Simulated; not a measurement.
C2H4BrFSi, SMILES `F/C(Br)=C\[SiH3]`, charge 0, multiplicity 1.

Task: Give a relaxed structure at PBE0-D4/def2-TZVP. (An estimate is asked.)

Result: The calculation gave: 
Z-matrix (Å, degrees):
```
Si
C 1 1.865
H 1 1.485 2 110.8
H 1 1.484 2 107.7 3 -119.5
H 1 1.485 2 110.8 3 120.9
C 2 1.321 1 122.4 3 -62.2
H 2 1.083 1 120.8 3 117.8
Br 6 1.875 2 126.3 1 -180.0
F 6 1.326 2 122.5 1 0.0
```
Point group Cs.
This is one stationary point; other conformers may exist.

Wall time of a run on this molecule: PBE0-D4/def2-TZVP vibrational analysis, 2.6 min. It ran on 4 threads (processor not recorded). Development build of the program.
